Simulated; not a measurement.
Consider the formal exchange of groups at a B–B bond: `BB(C)F` + `C=CC(=C)Cl` → `B/C=C(\Cl)C=C` + `CBF`.

Calculated with an electronic-structure code (gas phase, PBE0-D4/def2-TZVP geometries, no zero-point term in ΔE). CCSD(T)/CBS adds triple-zeta CCSD(T) − MP2 to the extrapolated MP2 energy (def2 sets, frozen cores). This one scheme is used for every species. DFT in def2-TZVPP. B3LYP here is the variant with VWN-RPA as its local correlation; programs differ in this. One conformer a species, not always the lowest.

CCSD(T)/CBS gives -13.1 kcal/mol.

(1) Another level gave -13.1 kcal/mol. Which?
A. SCS-MP2/def2-TZVPP
B. MP2/def2-TZVPP
C. B3LYP/def2-TZVPP
D. HF/def2-TZVPP

Largest T1 diagnostic among the species: 0.012.

Results:

(1) C. B3LYP -13.1, MP2/def2-TZVPP -15.5, SCS-MP2/def2-TZVPP -14.4, HF/def2-TZVPP -11.9 kcal/mol.

In def2-TZVPP, CCSD(T) changes the Hartree–Fock value by −1.3 kcal/mol (the triples alone add −0.8 kcal/mol) and MP2 changes it by −3.6 kcal/mol.

CCSD(T)/CBS has its own doubt, a few kJ/mol and more with outer-core shells, so smaller differences from it don't rank the levels.

Wall times of runs on species here (7 to 12 atoms): PBE0-D4/def2-TZVPP single point (4 runs), 1.7 to 3.3 s each; PBE0-D4/def2-TZVP vibrational analysis (3 runs), 48 s to 3.6 min each. They ran on 2 to 4 threads of various AMD EPYC and Arm Neoverse processors (where recorded). Some hosts were shared, and the program was a development build.
